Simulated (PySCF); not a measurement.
Members of one series of related molecules.

All values: PBE0/pcSseg-1 (PySCF) at GFN2-xTB geometries, gas phase, one conformer each.

**Question.** Rank by HOMO energy, highest first.
A. `C[C@@H]1C[SiH2]C/C(=C/Cl)C1`
B. `C[C@H]1CC[SiH2]/C(=C\Cl)C1`
C. `N1CC[C@@H](C)C/C(C1)=C\Cl`
D. `CC1=C/C(=C/Cl)CCC1`
E. `[SiH3][C@@H]1CCC/C(=C\Cl)C1`

**Answer.** D (-6.16 eV), C (-6.40 eV), A (-6.66 eV), E (-6.90 eV), B (-7.08 eV).

**Question.** Rank by the highest IAO charge on any atom, lowest value first.
A. `C1[SiH2]C[C@H](C/C1=C\Cl)C`
B. `C1/C(CCC[C@H]1[SiH3])=C/Cl`
C. `C[C@@H]1CCNC/C(=C/Cl)C1`
D. `FC[C@H]1CCC/C(=C\Cl)C1`
E. `C[C@H]1CC[SiH2]/C(=C\Cl)C1`

**Answer.** D (+0.162 e), C (+0.233 e), B (+0.590 e), E (+0.740 e), A (+0.759 e).

**Question.** Rank by HOMO–LUMO gap, lowest first.
A. `C[C@@H]1C[SiH2]C/C(=C/Cl)C1`
B. `Cl/C=C1\C[C@@H]2CC[C@H]1C2`
C. `C[C@@H]1CCNC/C(=C/Cl)C1`
D. `CC1=C/C(=C/Cl)CCC1`
E. `C[C@H]1CCC/C(=C/F)C1`
F. `C[C@@H]1CCCC(=C(Cl)Cl)C1`

**Answer.** D (5.52 eV), C (6.39 eV), A (6.71 eV), F (6.84 eV), B (7.03 eV), E (7.50 eV).

All values together:

```tsv
SMILES	formula	μ (D)	HOMO (eV)	LUMO (eV)	lowest IAO charge (e)	highest IAO charge (e)	lowest Hirshfeld charge (e)	highest Hirshfeld charge (e)
C[C@H]1CC[SiH2]/C(=C\Cl)C1	C7H13ClSi	2.19	-7.08	-0.34	-0.538 (C)	+0.740 (Si)	-0.160 (C)	+0.323 (Si)
FC[C@H]1CCC/C(=C\Cl)C1	C8H12ClF	1.88	-6.93	0.16	-0.332 (F)	+0.162 (H)	-0.112 (F)	+0.048 (H)
CC1=C/C(=C/Cl)CCC1	C8H11Cl	2.42	-6.16	-0.63	-0.422 (C)	+0.163 (H)	-0.116 (C)	+0.048 (H)
C[C@@H]1C/C(=C\Cl)CCCO1	C8H13ClO	1.78	-6.92	0.04	-0.422 (C)	+0.163 (H)	-0.139 (O)	+0.049 (C/H)
C[C@@H]1CCNC/C(=C/Cl)C1	C8H14ClN	1.43	-6.40	-0.01	-0.420 (C)	+0.233 (H)	-0.167 (N)	+0.104 (H)
C[C@H]1CCC/C(=C/F)C1	C8H13F	1.76	-6.84	0.67	-0.418 (C)	+0.147 (H)	-0.117 (C)	+0.052 (H)
Cl/C=C1\C[C@@H]2CC[C@H]1C2	C8H11Cl	2.27	-6.77	0.26	-0.278 (C)	+0.164 (H)	-0.076 (C)	+0.050 (H)
CC1=CCC/C(=C/Cl)C1	C8H11Cl	1.90	-6.88	0.22	-0.422 (C)	+0.163 (H)	-0.117 (C)	+0.049 (H)
C[C@@H]1C[SiH2]C/C(=C/Cl)C1	C7H13ClSi	1.88	-6.66	0.05	-0.540 (C)	+0.759 (Si)	-0.160 (C)	+0.344 (Si)
[SiH3][C@@H]1CCC/C(=C\Cl)C1	C7H13ClSi	1.60	-6.90	0.07	-0.365 (C)	+0.590 (Si)	-0.105 (C)	+0.311 (Si)
C[C@@H]1CCCC(=C(Cl)Cl)C1	C8H12Cl2	2.57	-6.90	-0.05	-0.418 (C)	+0.150 (H)	-0.116 (C)	+0.043 (H)
```

Conformers: `[CH3:1][C@H:2]1[CH2:3][CH2:4][SiH2:5]/[C:6](=[CH:7]\[Cl:8])[CH2:9]1` with C1–C2–C3–C4 -168°, C2–C3–C4–Si5 -57°, C3–C4–Si5–C6 40°, C4–Si5–C6–C7 139°; `[F:1][CH2:2][C@H:3]1[CH2:4][CH2:5][CH2:6]/[C:7](=[CH:8]\[Cl:9])[CH2:10]1` with F1–C2–C3–C4 -61°, C2–C3–C4–C5 180°, C3–C4–C5–C6 -58°, C4–C5–C6–C7 56°, C5–C6–C7–C8 123°; `[CH3:1][C:2]1=[CH:3]/[C:4](=[CH:5]/[Cl:6])[CH2:7][CH2:8][CH2:9]1` with C2–C3–C4–C5 178°, C3–C4–C7–C8 33°, C4–C7–C8–C9 -58°, C7–C8–C9–C2 53°; `[CH3:1][C@@H:2]1[CH2:3]/[C:4](=[CH:5]\[Cl:6])[CH2:7][CH2:8][CH2:9][O:10]1` with C1–C2–C3–C4 166°, C2–C3–C4–C5 -88°, C3–C4–C7–C8 -38°, C4–C7–C8–C9 -39°; `[CH3:1][C@@H:2]1[CH2:3][CH2:4][NH:5][CH2:6]/[C:7](=[CH:8]/[Cl:9])[CH2:10]1` with C1–C2–C3–C4 -72°, C2–C3–C4–N5 -69°, C3–C4–N5–C6 89°, C4–N5–C6–C7 -51°; `[CH3:1][C@H:2]1[CH2:3][CH2:4][CH2:5]/[C:6](=[CH:7]/[F:8])[CH2:9]1` with C1–C2–C3–C4 180°, C2–C3–C4–C5 -58°, C3–C4–C5–C6 55°, C4–C5–C6–C7 121°; `[CH3:1][C:2]1=[CH:3][CH2:4][CH2:5]/[C:6](=[CH:7]/[Cl:8])[CH2:9]1` with C2–C3–C4–C5 21°, C3–C4–C5–C6 -49°, C4–C5–C6–C7 -117°, C5–C6–C9–C2 -40°; `[CH3:1][C@@H:2]1[CH2:3][SiH2:4][CH2:5]/[C:6](=[CH:7]/[Cl:8])[CH2:9]1` with C1–C2–C3–Si4 -178°, C2–C3–Si4–C5 43°, C3–Si4–C5–C6 -43°, Si4–C5–C6–C7 -115°; `[SiH3:1][C@@H:2]1[CH2:3][CH2:4][CH2:5]/[C:6](=[CH:7]\[Cl:8])[CH2:9]1` with Si1–C2–C3–C4 178°, C2–C3–C4–C5 58°, C3–C4–C5–C6 -56°, C4–C5–C6–C7 -120°; `[CH3:1][C@@H:2]1[CH2:3][CH2:4][CH2:5][C:6](=[C:7]([Cl:8])[Cl:9])[CH2:10]1` with C1–C2–C3–C4 180°, C2–C3–C4–C5 58°, C3–C4–C5–C6 -56°, C4–C5–C6–C7 -120°.

Cost: 11 timed runs behind this (PBE0/pcSseg-1 NMR shielding; inputs of 20 to 24 atoms) needed 40 to 63 s of wall time each (median 52 s), on one thread of Arm Neoverse V1 or Intel Xeon Platinum 8581C. The hosts were shared, so the times are rough.
